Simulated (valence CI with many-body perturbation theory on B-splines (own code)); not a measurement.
## Hyperfine factors and g values of Og⁵³⁺

Calculated by configuration interaction combined with many-body perturbation theory (CI+MBPT): five valence electrons over a frozen Dirac-Fock core [Kr] 4d10 4f14, a basis of 9 s, 9 p, 8 d, 6 f, 3 g, 1 h functions for each j, with the one-electron correlation potential Σ1, the two-electron term Σ2, the three-electron term Σ3, Breit, model QED; selected CI, second order for the rest (own B-spline code, finite nucleus).

No measured spectrum was set against this ion. As an estimate, large intervals hold to a few tenths of a per cent, small ones and those within an open d or f shell to about a per cent. The list stops below the first excitations out of the core. The start configuration was taken from a lighter ion of the sequence.

A/g_I is the dipole constant over the nuclear g factor μ/I (μ in nuclear magnetons, uniformly magnetised nucleus), B/Q the quadrupole constant per barn. Both hold the static response of the core; the bare values leave it out. Large factors of s and p1/2 electrons are usually good to 5 to 10 %; those of open d and f shells near neutrality can be off by tens of per cent, and small factors of p3/2, d and f electrons come from cancelling terms and can be off by a factor of two or in sign, in half-filled shells by more. B is blank for J = 1/2, where it vanishes, and for nearly pure S terms. Energies count from the lowest level.

Levels are named by their leading jj configuration (3d3/2^4 stands for four electrons in 3d with j = 3/2), which in mixed levels can hold well under half, so a name can repeat and another be missing.

```csv
Level,E (eV),g,A/g_I (MHz),A/g_I bare,B/Q (MHz/b),B/Q bare
(5s^2 5p1/2^2 5p3/2) J=3/2,0.00,1.334,96500,90600,266000,255000
(5s^2 5p1/2^2 5d3/2) J=3/2,190.31,0.790,56000,51800,52100,47500
(5s^2 5p1/2^2 5d5/2) J=5/2,258.42,1.197,16100,15400,34700,29900
(5s^2 5p1/2 5p3/2^2) J=3/2,382.27,1.462,-820000,-797000,14100,13600
(5s^2 5p1/2 5p3/2^2) J=5/2,386.69,1.194,1010000,978000,1030,1060
(5s^2 5p1/2 5p3/2^2) J=1/2,393.54,0.656,4680000,4530000,,
```

Cost: the calculation behind this took 80 s of wall time on one thread of Intel Xeon 6975P-C (Granite Rapids). The host was shared with other jobs.
